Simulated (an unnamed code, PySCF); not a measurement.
Y2(mu-F)2(F)4 (F6Y2), SMILES [F][Y]([F])[F].[F][Y]([F])[F] (of the two monomers; the molecule is their bridged dimer), neutral, multiplicity 1.

Coordinates come from a B3LYP-D3(BJ)/def2-SVP optimisation. The def2 effective core potentials stand for the cores of Y; spin–orbit coupling is left out.

Vertical ionisation energy (IE) and electron affinity (EA) in eV. Rows of orbital energies are one-electron estimates. Where ΔSCF, EOM or ADC give a negative EA the extra electron is unbound and the value depends on the basis.

```json
[
 {"level": "−ε(HOMO), −ε(LUMO), r2SCAN/def2-TZVP (PySCF)", "IE": "9.26", "EA": "2.21"},
 {"level": "−ε(HOMO), −ε(LUMO), PBE/def2-TZVP (PySCF)", "IE": "8.83", "EA": "2.66"},
 {"level": "ΔSCF, CAM-B3LYP/def2-SVPD (unnamed code), final states of multiplicity 2 and 2", "IE": "13.43", "EA": "0.57"},
 {"level": "ΔSCF, PBE/def2-SVPD (unnamed code), final states of multiplicity 2 and 2", "IE": "[?]", "EA": "[?]"}
]
```

Q: Complete the blanks. (The exact figures need the calculation; the answer reports its results.)

A: 
- ΔSCF, PBE/def2-SVPD (unnamed code), final states of multiplicity 2 and 2, IE: 11.58
- ΔSCF, PBE/def2-SVPD (unnamed code), final states of multiplicity 2 and 2, EA: 0.79

Q: What vertical singlet–triplet gap does ΔSCF give with CAM-B3LYP/def2-SVPD (unnamed code) and with PBE/def2-SVPD (unnamed code)? (Estimate from the structure and the level; the computed values follow.)

A: 8.30 and 6.63 eV (triplet above singlet where positive).
